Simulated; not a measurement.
Consider the substitution at a C–B bond: `C=C(I)BC` + NH₃ → `C=C(N)I` + `BC`.

Program: an electronic-structure code. Geometries: PBE0-D4/def2-TZVP. ΔE: electronic, gas phase. CCSD(T)/CBS is the MP2 limit (def2-TZVPP, def2-QZVPP) plus CCSD(T) − MP2 in def2-TZVPP, frozen cores. This one scheme is used for every species. DFT in def2-TZVPP. B3LYP here is the variant with VWN-RPA as its local correlation; programs differ in this. Elements past krypton have def2 core potentials. For I outer-core shells are correlated without core-valence functions, which leaves a few kJ/mol of doubt a bond. Each species was taken in one conformer, which may not be the lowest.

`C=C(I)BC`:

```xyz
11

C     1.751    0.946    0.748
C     0.478    0.738    0.408
I    -0.916    2.278    0.766
B     0.014   -0.596   -0.226
C    -1.438   -0.946   -0.634
H     2.116    1.858    1.208
H     2.474    0.158    0.557
H     0.909   -1.372   -0.433
H    -1.523   -0.676   -1.700
H    -2.208   -0.375   -0.112
H    -1.657   -2.014   -0.583
```

NH₃:

```xyz
4

N     0.120    0.160   -0.199
H     0.188    0.585    0.718
H    -0.864    0.007   -0.383
H     0.556   -0.752   -0.136
```

`C=C(N)I`:

Cartesian coordinates in Å:
```
C -0.134 1.022 -0.658
C 0.309 0.020 0.094
N -0.444 -0.944 0.725
I 2.354 -0.137 0.537
H 0.525 1.790 -1.030
H -1.190 1.089 -0.901
H -0.016 -1.851 0.816
H -1.405 -0.988 0.416
```

`BC`:

Cartesian coordinates in Å:
```
B 0.561 -0.003 0.677
C -0.384 0.060 -0.548
H 1.500 -0.747 0.692
H 0.337 0.642 1.662
H 0.068 -0.223 -1.500
H -1.136 -0.720 -0.329
H -0.946 0.990 -0.654
```

```
             level  ΔE (kcal/mol)
          B3LYP-D4           18.9
            B2PLYP           18.9
SCS-MP2/def2-TZVPP           19.9
      HF/CBS(def2)           17.9
```

**Question.** What does CCSD(T)/CBS give? (Estimate.)

**Answer.** The calculation gave: +21.2 kcal/mol. The listed levels differ from it by -2.3, -2.3, -1.3, -3.3 kcal/mol.

Largest T1 diagnostic among the species: 0.010.

The D4 term adds +1.3 kcal/mol with B3LYP and +0.8 kcal/mol with PBE0; it sums over pairs of atoms, weighted by their polarisabilities, and B3LYP, whose exchange is more repulsive, gets the larger term. In def2-TZVPP, CCSD(T) changes the Hartree–Fock value by +2.8 kcal/mol (the triples alone add +0.5 kcal/mol) and MP2 changes it by +2.8 kcal/mol.

CCSD(T)/CBS has its own doubt, a few kJ/mol and more with outer-core shells, so smaller differences from it don't rank the levels.

Wall-clock times of runs on species here (4 to 11 atoms): PBE0-D4/def2-TZVPP single point (4 runs), 0.46 to 2.8 s each on 2 to 4 threads; B3LYP-D4/def2-TZVPP single point (4 runs), 0.83 to 4.4 s each on 2 to 4 threads; CCSD(T)/def2-QZVPP single point (2 runs), 6.5 to 10 s each on 2 threads, plus one NVIDIA H100 GPU for one of the runs; PBE0-D4/def2-TZVP relaxation (4 runs), 2.4 to 41 s each on 2 to 4 threads; PBE0-D4/def2-TZVP vibrational analysis (3 runs), 7.5 s to 1.9 min each on 2 threads; CCSD(T)/def2-TZVPP single point (4 runs), 1.6 s to 2.4 min each on 2 to 4 threads. They ran on various AMD EPYC, Arm Neoverse and Intel Xeon processors (where recorded). Some hosts and some GPUs were shared with other jobs. The program was a development build.
